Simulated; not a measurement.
A set of 12 reactions (substitution), with CCSD(T)/CBS values in kJ/mol:

```tsv
reaction	ΔE
`N#CCB(N)O` + HCl → `N#CCCl` + `NBO`	102.1
`S[CH2][Al]1[CH]=[CH]1` + HCl → `Cl[CH2][Al]1[CH]=[CH]1` + H₂S	20.0
`C=[C](Cl)[GeH3]` + `BO` → `BO[C](=C)[GeH3]` + HCl	16.9
`[SiH3][CH2][ZnH]` + H–F → `F[CH2][ZnH]` + SiH₄	132.9
`C#CC(C)(N)N` + H₂S → `C#CC(C)(N)S` + NH₃	-8.0
`CC(C)(C)[N]([SiH3])[GeH3]` + `[NH2][InH2]` → `CC(C)(C)[NH][InH2]` + `[SiH3][NH][GeH3]`	-10.6
`C[C](=O)[GeH3]` + `O[SiH3]` → `CC(=O)O[SiH3]` + GeH₄	-50.3
`O[CH](Cl)[GeH2][SH]` + HBr → `OC(Cl)Br` + `[SH][GeH3]`	39.7
`COCC[SiH3]` + H–F → `COCF` + `C[SiH3]`	12.7
`CC/C=C(\C)CC` + `OC1=NCN1` → `CN1CN=C1O` + `C/C=C(\C)CC`	18.5
`O=C[Te]CS` + `O=C(S)[SeH]` → `O=C[Se]C(=O)S` + `SC[TeH]`	17.5
`C[O][Cd][CH3]` + `N[Si](O)([SiH3])Cl` → `CO[Si](N)([SiH3])Cl` + `[CH3][Cd][OH]`	-18.7
```

Calculated with an electronic-structure code (gas phase, PBE0-D4/def2-TZVP geometries, no zero-point term in ΔE). CCSD(T)/CBS is the MP2 limit (def2-TZVPP, def2-QZVPP) plus CCSD(T) − MP2 in def2-TZVPP, frozen cores. This one scheme is used for every species. Double bonds are as drawn, so ΔE can hold a change between cis and trans. Functionals use def2-TZVPP. B3LYP here is the variant with VWN-RPA as its local correlation; programs differ in this. Elements past krypton have def2 core potentials. For Br, Cd, Ge, In, Se, Te outer-core shells are correlated without core-valence functions, which leaves a few kJ/mol of doubt a bond. Scalar relativity is left out up to krypton. One conformer a species, not always the lowest. Close contacts that the SMILES don't draw, and that count in the energies: Al···S 2.69 Å in `S[CH2][Al]1[CH]=[CH]1`; Al···Cl 2.78 Å in `Cl[CH2][Al]1[CH]=[CH]1`.

Give the mean, mean absolute and largest difference (level minus CCSD(T)/CBS, kJ/mol) for: PBE-D4, PBE0-D4, B3LYP-D4, ωB97M-V, B2PLYP, PBE, r2SCAN, PBE0, B3LYP, HF/def2-TZVPP, SCS-MP2/def2-TZVPP, CCSD(T)/def2-TZVPP, MP2/CBS(def2), CCSD/CBS(def2). (Best estimate.)

Computed: 
| level | mean | mean absolute | largest |
| --- | --- | --- | --- |
| PBE-D4 | -4.2 | 5.7 | -16.1 |
| PBE0-D4 | -2.5 | 4.3 | -9.6 |
| B3LYP-D4 | -5.5 | 6.0 | -21.7 |
| ωB97M-V | -3.4 | 4.9 | -13.9 |
| B2PLYP | -5.0 | 6.4 | -16.7 |
| PBE | -6.0 | 7.6 | -21.5 |
| r2SCAN | -4.6 | 6.4 | -19.1 |
| PBE0 | -4.1 | 6.1 | -14.0 |
| B3LYP | -8.2 | 10.2 | -30.5 |
| HF/def2-TZVPP | -9.3 | 13.1 | -31.3 |
| SCS-MP2/def2-TZVPP | -1.8 | 2.7 | -5.2 |
| CCSD(T)/def2-TZVPP | -1.1 | 2.5 | -5.4 |
| MP2/CBS(def2) | 2.6 | 4.3 | 15.4 |
| CCSD/CBS(def2) | -0.4 | 1.3 | 3.1 |

The largest T1 diagnostic in the set is 0.017, for `O=C[Se]C(=O)S` (customary mark 0.02).

CCSD(T)/CBS is a level of theory with its own doubt, and the functionals carry their triple-zeta basis error, so these figures describe this set and don't rank the functionals.

Wall times of runs on species here (2 to 22 atoms): PBE-D4/def2-TZVPP single point (44 runs), 0.2 to 5.5 s each on 2 to 4 threads, plus one NVIDIA H100 GPU for 5 of the runs; B3LYP-D4/def2-TZVPP single point (44 runs), 0.25 to 7.5 s each on 2 to 4 threads, plus one NVIDIA H100 GPU for 5 of the runs; wB97M-V/def2-TZVPP single point (44 runs), 0.55 to 18 s each on 2 to 4 threads, plus one NVIDIA H100 GPU for 5 of the runs; CCSD(T)/def2-QZVPP single point (9 runs), 0.75 to 37 s each on 2 threads, plus one NVIDIA H100 GPU for one of the runs; PBE0-D4/def2-TZVP relaxation (44 runs), 0.6 s to 1.7 min each on 2 to 4 threads, plus one NVIDIA H100 GPU for 5 of the runs; PBE0-D4/def2-TZVP vibrational analysis (37 runs), 1.2 s to 3.7 min each on 2 to 4 threads. They ran on various AMD EPYC, Arm Neoverse and Intel Xeon processors (where recorded). Some hosts and some GPUs were shared with other jobs. The program was a development build.
